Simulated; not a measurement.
Po IV, 81 electrons, occupied as [Xe] 4f12.5 5d10 6s1 6p3.5 (fractional occupations, a model configuration).

Calculated with a radial shooting solver on a logarithmic mesh with Libxc functionals: Dirac Kohn-Sham, BLYP, spin-unpolarised, spherical densities, finite nucleus; open shells are shared between the two j in proportion to 2j + 1; Fermi nuclear charge, rms radius 5.5628 fm.

Energy parts (eV):
part                       energy
total                  -604876.27
kinetic                 709898.00
electron-nucleus      -1530828.25
Hartree                 227078.85
exchange-correlation    -11024.86

Orbitals (lengths in bohr, moments of r in powers of bohr; r(90%) holds 90 % of the orbital's charge):
\begin{tabular}{lrrrr}
orbital & occ. & eigenvalue (eV) & <r^4> & r(90%) \\ \hline
1s1/2 & 2 & -93108.64 & 3.139e-07 & 0.0285 \\
2s1/2 & 2 & -16846.61 & 0.00004451 & 0.102 \\
2p1/2 & 2 & -16204.64 & 0.00002606 & 0.0887 \\
2p3/2 & 4 & -13748.37 & 0.00004327 & 0.101 \\
3s1/2 & 2 & -4142.763 & 0.001599 & 0.248 \\
3p1/2 & 2 & -3850.391 & 0.001378 & 0.239 \\
3p3/2 & 4 & -3298.553 & 0.001998 & 0.262 \\
3d3/2 & 4 & -2817.630 & 0.001300 & 0.237 \\
3d5/2 & 6 & -2701.142 & 0.001451 & 0.243 \\
4s1/2 & 2 & -1012.058 & 0.03388 & 0.528 \\
4p1/2 & 2 & -883.9550 & 0.03530 & 0.535 \\
4p3/2 & 4 & -745.3453 & 0.04993 & 0.583 \\
4d3/2 & 4 & -536.5171 & 0.05557 & 0.601 \\
4d5/2 & 6 & -510.4572 & 0.06144 & 0.616 \\
4f5/2 & 5.35714 & -239.3493 & 0.07887 & 0.654 \\
4f7/2 & 7.14286 & -233.1204 & 0.08301 & 0.662 \\
5s1/2 & 2 & -219.0872 & 0.7076 & 1.13 \\
5p1/2 & 2 & -172.7743 & 0.9048 & 1.20 \\
5p3/2 & 4 & -143.6140 & 1.314 & 1.32 \\
5d3/2 & 4 & -76.6698 & 2.800 & 1.60 \\
5d5/2 & 6 & -72.6525 & 3.158 & 1.64 \\
6s1/2 & 1 & -48.9579 & 20.05 & 2.60 \\
6p1/2 & 1.16667 & -36.9839 & 33.71 & 2.97 \\
6p3/2 & 2.33333 & -32.6399 & 48.77 & 3.26 \\
\end{tabular}

The highest occupied level is 6p3/2 at -32.640 eV. Summed over all electrons, <r^2> = 50.03 bohr^2, which gives a Langevin (diamagnetic) susceptibility term of -39.6 x 10^-6 cm^3/mol. The electron density at the nucleus is 3.218e+06 e/bohr^3.

The calculation behind this took 0.21 s (wall time) on one thread (processor not recorded).
